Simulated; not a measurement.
All-electron atom: Am4+ in [Rn] 5f5 (the NIST ground configuration).

All-electron calculation, Dirac Kohn-Sham, RPBE, spin-unpolarised, spherical densities, finite nucleus; open shells fill j = l - 1/2 first; Fermi nuclear charge, rms radius 5.9048 fm. Program: a radial shooting solver on a logarithmic mesh with Libxc functionals.

Energy parts (eV):
total: -829787.40
kinetic: 1032940.25
electron-nucleus: -2153144.06
Hartree: 304224.79
exchange-correlation: -13808.38

Orbitals (lengths in bohr, moments of r in powers of bohr):
orbital	occ.	eigenvalue (eV)	<r^2>	small-component weight
1s1/2	2	-125124.5	0.0002391	1.37e-01
2s1/2	2	-23693.49	0.003502	3.26e-02
2p1/2	2	-22901.20	0.002392	3.28e-02
2p3/2	4	-18407.48	0.003553	2.73e-02
3s1/2	2	-6075.282	0.02267	1.12e-02
3p1/2	2	-5708.026	0.02028	1.12e-02
3p3/2	4	-4663.915	0.02635	9.60e-03
3d3/2	4	-4078.605	0.01969	9.50e-03
3d5/2	6	-3870.598	0.02130	9.10e-03
4s1/2	2	-1608.831	0.1044	4.13e-03
4p1/2	2	-1440.403	0.1036	4.03e-03
4p3/2	4	-1163.764	0.1303	3.41e-03
4d3/2	4	-894.9114	0.1286	3.20e-03
4d5/2	6	-844.5545	0.1370	3.05e-03
4f5/2	6	-490.7615	0.1281	2.71e-03
4f7/2	8	-477.2743	0.1321	2.65e-03
5s1/2	2	-395.1032	0.4393	1.37e-03
5p1/2	2	-327.8648	0.4730	1.27e-03
5p3/2	4	-259.7626	0.5945	1.06e-03
5d3/2	4	-160.6753	0.7362	8.56e-04
5d5/2	6	-150.4559	0.7867	8.08e-04
5f5/2	5	-44.7816	1.652	4.22e-04
5f7/2	0	-43.4095	1.727	4.06e-04
6s1/2	2	-91.4302	2.043	3.50e-04
6p1/2	2	-70.9619	2.475	2.89e-04
6p3/2	4	-58.7758	3.193	2.25e-04

The highest occupied level is 5f5/2 at -44.782 eV. For comparison, the ionisation energy in NIST's Atomic Spectra Database is 50 eV (theoretical). In exact Kohn-Sham theory the highest level is minus the ionisation energy, but local and semilocal functionals leave it too shallow, through self-interaction and a potential that decays too fast; potentials with the right tail come closer. Summed over all electrons, <r^2> = 46.46 bohr^2, which gives a Langevin (diamagnetic) susceptibility term of -36.8 x 10^-6 cm^3/mol. The density falls to 0.001 e/bohr^3 at r = 3.34 bohr. The electron density at the nucleus is 7.889e+06 e/bohr^3.

Beside tabulated values, note that spin-unpolarised runs miss the spin-polarisation part of the exchange energy of open shells.

The calculation behind this took 0.19 s of wall time on one thread (processor not recorded).
